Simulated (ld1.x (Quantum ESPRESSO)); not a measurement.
**Building the TM potential for Si (revPBE, non-relativistic).**

Input for ld1.x (Quantum ESPRESSO) 7.5:

```
&input
   title='Si', zed=14., rel=0, dft='REVPBE', iswitch=3,
   config='[Ne] 3s2 3p1 3d-2',
   nld=3, rlderiv=1.00, eminld=-13.0, emaxld=5.0, deld=0.04
 /
 &inputp
   pseudotype=2, tm=.true., lloc=0,
   nlcc=.true., new_core_ps=.true., rcore=0.45,
   file_pseudopw='Si.UPF', file_wfcaegen='ae.wfc', file_wfcncgen='nc.wfc', file_beta='beta', file_chi='chi'
 /
3
2P  2  1   6.00   0.00  0.90  0.90  0.0
3D  3  2  -2.00  -0.15  0.85  0.85  0.0
2S  1  0   2.00   0.00  0.75  0.75  0.0
 &test
   configts(1)='2s2 2p6 3s2 3p1'
 /
```

Command:

```bash
ld1.x < Si.in > Si.out
```

Output (shortened: banner, matrices, multipoles, cross overlaps and the repeated all-electron block are left out):

```
Program LD1 v.7.5
     --------------------------- All-electron run ----------------------------

     Si

     atomic number is 14.00
     dft =REVPBE   lsd =0 sic =0 latt =0  beta=0.20 tr2=1.0E-14
     Exchange-correlation= REVPBE
                           (   1   4   4   4   0   0   0)
     mesh =1141 r(mesh) = 100.57892 a.u. xmin = -7.00 dx = 0.01250
     1 Ry =  13.60569312 eV

     n l     nl                  e(Ry)          e(Ha)          e(eV)
     1 0     1S 1( 2.00)      -131.6560       -65.8280     -1791.2708
     2 0     2S 1( 2.00)       -10.9115        -5.4558      -148.4591
     2 1     2P 1( 6.00)        -7.7230        -3.8615      -105.0763
     3 0     3S 1( 2.00)        -1.3933        -0.6967       -18.9572
     3 1     3P 1( 1.00)        -0.8561        -0.4281       -11.6484

     final scf error:  7.9E-15 reached in  27 iterations

     Etot =    -578.020692 Ry,    -289.010346 Ha,   -7864.372155 eV

     Ekin =     577.193224 Ry,     288.596612 Ha,    7853.113878 eV
     Encl =   -1368.901400 Ry,    -684.450700 Ha,  -18624.852358 eV
     Eh   =     254.605563 Ry,     127.302781 Ha,    3464.085151 eV
     Exc  =     -40.918079 Ry,     -20.459040 Ha,    -556.718827 eV

     normalization and overlap integrals

     s(1S/1S) =  1.000000  <r> =   0.1116  <r2> =    0.0168  r(max) =   0.0732
     s(2S/2S) =  1.000000  <r> =   0.5691  <r2> =    0.3869  r(max) =   0.4543
     s(2P/2P) =  1.000000  <r> =   0.5374  <r2> =    0.3642  r(max) =   0.3910
     s(3S/3S) =  1.000000  <r> =   2.0651  <r2> =    4.9140  r(max) =   1.7523
     s(3P/3P) =  1.000000  <r> =   2.4604  <r2> =    7.0942  r(max) =   2.0359

     ------------------------ End of All-electron run ------------------------

     --------------------- Generating NC pseudopotential ---------------------

      Generating local pot.: lloc=0, matching radius rcloc =   0.7500

      Computing core charge for nlcc:

       r > 0.45 : true rho core
      Core charge pseudized with two Bessel functions
      Integrated core pseudo-charge :   3.08

      Wfc   2P  rcut= 0.892  Using Troullier-Martins method

      Wfc   3D  rcut= 0.849  Using Troullier-Martins method

     ------------------- End of pseudopotential generation -------------------

     Computing logarithmic derivative in   1.00472
     Computing logarithmic derivative in   1.00472
     Computing the partial wave expansion
       no projector for channel:   0
     R is outside the sphere for l=    1 j= 0.00
     R is outside the sphere for l=    2 j= 0.00

     ---------------------- Testing the pseudopotential ----------------------

     Si

     atomic number is 14.00   valence charge is 12.00
     dft =REVPBE   lsd =0 sic =0 latt =0  beta=0.20 tr2=1.0E-14
     mesh =1141 r(mesh) = 100.57892 xmin = -7.00 dx = 0.01250

     n l     nl             e AE (Ry)        e PS (Ry)    De AE-PS (Ry)
     1 0     2S   1( 2.00)      -10.91154      -10.91154        0.00000
     2 1     2P   1( 6.00)       -7.72297       -7.72297       -0.00000
     2 0     3S   1( 2.00)       -1.39333       -1.41517        0.02184  !
     3 1     3P   1( 1.00)       -0.85614       -0.85331       -0.00284

     eps = 3.7E-15  iter = 19

     Etot =    -578.020692 Ry,    -289.010346 Ha,   -7864.372155 eV
     Etotps =  -202.907812 Ry,    -101.453906 Ha,   -2760.701427 eV

     Ekin =     138.670913 Ry,      69.335456 Ha,    1886.713885 eV
     Encl =    -389.124705 Ry,    -194.562353 Ha,   -5294.311329 eV
     Ehrt =     135.283751 Ry,      67.641875 Ha,    1840.629194 eV
     Ecxc =     -24.913569 Ry,     -12.456784 Ha,    -338.966374 eV
     (Ecc =      -1.770646 Ry,      -0.885323 Ha,     -24.090865 eV)
     Epseu=     -62.824201 Ry,     -31.412101 Ha,    -854.766803 eV

     ---------------------- End of pseudopotential test ----------------------
```

The potential misses its own reference levels by up to 0.3 eV. ld1.x takes every shell without a wave as core, so the model core holds the 3p, 3s electrons as well and exchange and correlation see them twice. This cancels in the reference configuration, but the file is broken for other ones, and its errors say nothing about a proper core correction.

Generation and configuration tests took about 2 s on one core of a shared server CPU.

Transferability test of the new file with ld1.x, input:

```
&input
   title='Si', zed=14., rel=0, dft='REVPBE', iswitch=2,
   config='[Ne] 3s2 3p1 3d-2'
 /
 &test
   file_pseudo='Si.UPF', nconf=8,
   configts(1)='2s2 2p6 3s2 3p1',
   configts(2)='2s2 2p6 3s2 3p2',
   configts(3)='2s2 2p6 3s2 3p0',
   configts(4)='2s2 2p6 3s1 3p0',
   configts(5)='2s2 2p6 3s0 3p0',
   configts(6)='2s1 2p6 3s2 3p2',
   configts(7)='2s2 2p6 3s2 3p2.3',
   configts(8)='2s2 2p6 3s1 3p3'
 /
```

```bash
ld1.x < Si.test.in > Si.test.out
```

Pseudopotential blocks of its output, shortened (energy terms left out):

```
     ---------------------- Testing the pseudopotential ----------------------

     n l     nl             e AE (Ry)        e PS (Ry)    De AE-PS (Ry)
     1 0     2S   1( 2.00)      -10.91154      -10.91154        0.00000
     2 1     2P   1( 6.00)       -7.72297       -7.72297       -0.00000
     2 0     3S   1( 2.00)       -1.39333       -1.41517        0.02184  !
     3 1     3P   1( 1.00)       -0.85614       -0.85331       -0.00284

     eps = 3.8E-15  iter = 19

     Etot =    -578.020692 Ry,    -289.010346 Ha,   -7864.372156 eV
     Etotps =  -202.907812 Ry,    -101.453906 Ha,   -2760.701427 eV

     ---------------------- End of pseudopotential test ----------------------

          ---------------------- Testing the pseudopotential ----------------------

     n l     nl             e AE (Ry)        e PS (Ry)    De AE-PS (Ry)
     1 0     2S   1( 2.00)      -10.21313      -10.21015       -0.00298
     2 1     2P   1( 6.00)       -7.02342       -7.02156       -0.00186
     2 0     3S   1( 2.00)       -0.78925       -0.79576        0.00651  !
     3 1     3P   1( 2.00)       -0.29912       -0.28215       -0.01697  !

     eps = 5.8E-15  iter = 26

     Etot =    -578.589025 Ry,    -289.294512 Ha,   -7872.104717 eV
     Etotps =  -203.465053 Ry,    -101.732526 Ha,   -2768.283071 eV
     dEtot_ae =      -0.568333 Ry
     dEtot_ps =      -0.557241 Ry,   Delta E=      -0.011092 Ry

     ---------------------- End of pseudopotential test ----------------------

          ---------------------- Testing the pseudopotential ----------------------

     n l     nl             e AE (Ry)        e PS (Ry)    De AE-PS (Ry)
     1 0     2S   1( 2.00)      -11.77810      -11.78165        0.00355
     2 1     2P   1( 6.00)       -8.59184       -8.59315        0.00131
     2 0     3S   1( 2.00)       -2.08931       -2.14271        0.05340  !
     3 1     3P   1( 0.00)       -1.50507       -1.53198        0.02692  !

     eps = 8.3E-16  iter = 19

     Etot =    -576.846260 Ry,    -288.423130 Ha,   -7848.393187 eV
     Etotps =  -201.722875 Ry,    -100.861438 Ha,   -2744.579540 eV
     dEtot_ae =       1.174433 Ry
     dEtot_ps =       1.184937 Ry,   Delta E=      -0.010504 Ry

     ---------------------- End of pseudopotential test ----------------------

          ---------------------- Testing the pseudopotential ----------------------

     n l     nl             e AE (Ry)        e PS (Ry)    De AE-PS (Ry)
     1 0     2S   1( 2.00)      -12.88376      -12.90857        0.02481  !
     2 1     2P   1( 6.00)       -9.69984       -9.72097        0.02113  !
     2 0     3S   1( 1.00)       -2.88476       -3.00157        0.11681  !
     3 1     3P   1( 0.00)       -2.25332       -2.33843        0.08510  !

     eps = 2.0E-15  iter = 15

     Etot =    -574.361397 Ry,    -287.180698 Ha,   -7814.584904 eV
     Etotps =  -199.155657 Ry,     -99.577828 Ha,   -2709.650752 eV
     dEtot_ae =       3.659296 Ry
     dEtot_ps =       3.752155 Ry,   Delta E=      -0.092860 Ry

     ---------------------- End of pseudopotential test ----------------------

          ---------------------- Testing the pseudopotential ----------------------

     n l     nl             e AE (Ry)        e PS (Ry)    De AE-PS (Ry)
     1 0     2S   1( 2.00)      -14.09242      -14.14038        0.04797  !
     2 1     2P   1( 6.00)      -10.91177      -10.95419        0.04242  !
     2 0     3S   1( 0.00)       -3.70786       -3.91079        0.20293  !
     3 1     3P   1( 0.00)       -3.01734       -3.20222        0.18488  !

     eps = 6.7E-15  iter = 17

     Etot =    -571.060150 Ry,    -285.530075 Ha,   -7769.669152 eV
     Etotps =  -195.702848 Ry,     -97.851424 Ha,   -2662.672900 eV
     dEtot_ae =       6.960542 Ry
     dEtot_ps =       7.204964 Ry,   Delta E=      -0.244421 Ry

     ---------------------- End of pseudopotential test ----------------------

          ---------------------- Testing the pseudopotential ----------------------

     n l     nl             e AE (Ry)        e PS (Ry)    De AE-PS (Ry)
     1 0     2S   1( 1.00)      -12.23972      -12.27982        0.04010  !
     2 1     2P   1( 6.00)       -9.10981       -9.12898        0.01917  !
     2 0     3S   1( 2.00)       -1.63145       -1.65427        0.02282  !
     3 1     3P   1( 2.00)       -1.03007       -1.01178       -0.01829  !

     eps = 3.3E-15  iter = 19

     Etot =    -567.383304 Ry,    -283.691652 Ha,   -7719.643111 eV
     Etotps =  -192.241230 Ry,     -96.120615 Ha,   -2615.575186 eV
     dEtot_ae =      10.637389 Ry
     dEtot_ps =      10.666582 Ry,   Delta E=      -0.029193 Ry

     ---------------------- End of pseudopotential test ----------------------

          ---------------------- Testing the pseudopotential ----------------------

     n l     nl             e AE (Ry)        e PS (Ry)    De AE-PS (Ry)
     1 0     2S   1( 2.00)      -10.04354      -10.04111       -0.00244
     2 1     2P   1( 6.00)       -6.85369       -6.85252       -0.00116
     2 0     3S   1( 2.00)       -0.63390       -0.63918        0.00528  !
     3 1     3P   1( 2.30)       -0.15704       -0.13893       -0.01811  !

     eps = 8.3E-15  iter = 30

     Etot =    -578.657093 Ry,    -289.328546 Ha,   -7873.030824 eV
     Etotps =  -203.527812 Ry,    -101.763906 Ha,   -2769.136953 eV
     dEtot_ae =      -0.636400 Ry
     dEtot_ps =      -0.620000 Ry,   Delta E=      -0.016401 Ry

     ---------------------- End of pseudopotential test ----------------------

          ---------------------- Testing the pseudopotential ----------------------

     n l     nl             e AE (Ry)        e PS (Ry)    De AE-PS (Ry)
     1 0     2S   1( 2.00)      -10.33474      -10.34179        0.00705  !
     2 1     2P   1( 6.00)       -7.14431       -7.15370        0.00940  !
     2 0     3S   1( 1.00)       -0.84298       -0.85461        0.01163  !
     3 1     3P   1( 3.00)       -0.34212       -0.32575       -0.01637  !

     eps = 5.7E-15  iter = 27

     Etot =    -578.093368 Ry,    -289.046684 Ha,   -7865.360962 eV
     Etotps =  -202.943624 Ry,    -101.471812 Ha,   -2761.188674 eV
     dEtot_ae =      -0.072676 Ry
     dEtot_ps =      -0.035812 Ry,   Delta E=      -0.036864 Ry

     ---------------------- End of pseudopotential test ----------------------
```
